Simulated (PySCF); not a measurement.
C3H9Ge, charge +1, singlet, at a GFN2-xTB geometry (a state made from the parent by changing its charge). Base run: HF/STO-3G run with PySCF.

Input for PySCF:
```python
from pyscf import gto, scf

mol = gto.M(
    atom='''
C     2.24179960    0.95467985   -0.30867039
C     1.59912706   -0.22662882    0.25093381
C     0.60594374   -0.20521044    1.20547533
Ge   -1.02886502   -0.15190208   -0.23707568
H     3.30600160    0.91695911   -0.05305008
H     1.82214256    1.88668458    0.06494793
H     2.22196757    0.92946703   -1.40174215
H     1.93871457   -1.18624272   -0.12979799
H     0.38988272   -1.11917883    1.75162660
H     0.44296562    0.71536734    1.76117375
H    -0.86239139   -1.33011980   -1.14172615
H    -0.87414516    1.17737129   -0.90595940
H    -2.14267976   -0.26648479    0.75451655
''',
    basis='sto-3g',
    charge=1,
    verbose=4,
)

mf = scf.RHF(mol)
mf.kernel()
mo_i, mo_e, stable_i, stable_e = mf.stability(internal=True, external=True, return_status=True, nroots=6, tol=1e-6)
print('internally stable:', stable_i, ' externally stable:', stable_e)
if not stable_e:
    umf = mf.to_uhf() if not hasattr(mf, 'xc') else mf.to_uks()
    umf.scf_summary = {}
    umf.kernel(umf.make_rdm1(mo_e, umf.mo_occ))
mf.analyze()
```

The bond that is stretched is that between atoms 7 and 1. A test that says stable can miss a lower solution.

The base run was repeated with changes; each row names its change, and settings that it needs were set with it.

```csv
change,ΔE vs base (kcal/mol),<S^2>,E after following the instability (Eh),<S^2> there,HOMO-LUMO gap (eV),stability test says
base,0.000,0.000,-,-,14.62,stable
bond × 1.25,26.80,0.000,-,-,14.24,stable
bond × 1.5,75.3,0.000,-2168.88723,0.22,13.26,external instability
bond × 1.8,133.2,0.000,-2168.84359,0.78,11.30,external instability
bond × 2.2,192.5,0.000,-2168.82847,0.99,8.34,external instability
bond × 3.0,250.0,0.000,-2168.82465,1.04,4.77,external instability
```

Where a bond breaks into two radicals, a solution with restricted orbitals usually stops being the lowest and lies too high; an unrestricted one lies lower at the price of spin contamination, which <S^2> shows.
